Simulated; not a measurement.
Species: Np4+. Configuration: [Rn] 5f1 7p2 (not the ground configuration).

Method: Dirac Kohn-Sham, BLYP, spin-unpolarised, spherical densities, point nucleus; open shells are shared between the two j in proportion to 2j + 1; computed with a radial shooting solver on a logarithmic mesh with Libxc functionals.

Energy parts (eV):
total: -785769.86
kinetic: 970489.65
electron-nucleus: -2030281.28
Hartree: 287286.02
exchange-correlation: -13264.25

Orbitals (lengths in bohr, moments of r in powers of bohr; r(max) is where P^2 peaks):
| orbital | occ. | eigenvalue (eV) | r(max) | <1/r> | <r> | <r^4> |
|---|---|---|---|---|---|---|
| 1s1/2 | 2 | -119005.9 | 0.007950 | 125.6 | 0.01342 | 1.843e-07 |
| 2s1/2 | 2 | -22364.26 | 0.04771 | 31.79 | 0.05554 | 0.00002489 |
| 2p1/2 | 2 | -21568.43 | 0.03396 | 31.66 | 0.04493 | 0.00001421 |
| 2p3/2 | 4 | -17525.55 | 0.04303 | 23.08 | 0.05531 | 0.00002735 |
| 3s1/2 | 2 | -5710.278 | 0.1348 | 11.54 | 0.1447 | 0.0008853 |
| 3p1/2 | 2 | -5349.901 | 0.1247 | 11.43 | 0.1359 | 0.0007503 |
| 3p3/2 | 4 | -4415.659 | 0.1427 | 9.158 | 0.1546 | 0.001208 |
| 3d3/2 | 4 | -3849.911 | 0.1096 | 9.062 | 0.1332 | 0.0007627 |
| 3d5/2 | 6 | -3661.661 | 0.1144 | 8.610 | 0.1387 | 0.0008735 |
| 4s1/2 | 2 | -1508.659 | 0.2998 | 4.947 | 0.3143 | 0.01788 |
| 4p1/2 | 2 | -1346.070 | 0.2957 | 4.830 | 0.3125 | 0.01817 |
| 4p3/2 | 4 | -1101.027 | 0.3305 | 4.050 | 0.3493 | 0.02800 |
| 4d3/2 | 4 | -843.6006 | 0.3180 | 3.871 | 0.3456 | 0.02920 |
| 4d5/2 | 6 | -798.7185 | 0.3280 | 3.712 | 0.3565 | 0.03288 |
| 4f5/2 | 6 | -460.3325 | 0.2782 | 3.450 | 0.3446 | 0.03437 |
| 4f7/2 | 8 | -448.5174 | 0.2825 | 3.391 | 0.3500 | 0.03639 |
| 5s1/2 | 2 | -382.4551 | 0.6208 | 2.207 | 0.6517 | 0.3151 |
| 5p1/2 | 2 | -318.7119 | 0.6381 | 2.095 | 0.6766 | 0.3755 |
| 5p3/2 | 4 | -259.3367 | 0.7094 | 1.807 | 0.7540 | 0.5777 |
| 5d3/2 | 4 | -165.7897 | 0.7629 | 1.595 | 0.8360 | 0.9336 |
| 5d5/2 | 6 | -156.7900 | 0.7858 | 1.536 | 0.8621 | 1.055 |
| 5f5/2 | 0.428571 | -56.5451 | 0.9664 | 1.105 | 1.174 | 4.495 |
| 5f7/2 | 0.571429 | -55.2612 | 0.9818 | 1.085 | 1.193 | 4.802 |
| 6s1/2 | 2 | -99.6974 | 1.287 | 0.9804 | 1.371 | 6.089 |
| 6p1/2 | 2 | -79.4302 | 1.385 | 0.8909 | 1.493 | 8.750 |
| 6p3/2 | 4 | -67.3144 | 1.546 | 0.7804 | 1.668 | 13.58 |
| 7p1/2 | 0.666667 | -30.0738 | 2.992 | 0.4120 | 3.137 | 161.8 |
| 7p3/2 | 1.33333 | -27.1583 | 3.294 | 0.3745 | 3.426 | 228.2 |

The highest occupied level is 7p3/2 at -27.158 eV. Summed over all electrons, <r^2> = 65.37 bohr^2, which gives a Langevin (diamagnetic) susceptibility term of -51.8 x 10^-6 cm^3/mol.

Timing: the calculation behind this needed 0.23 s of wall time on one thread (processor not recorded).
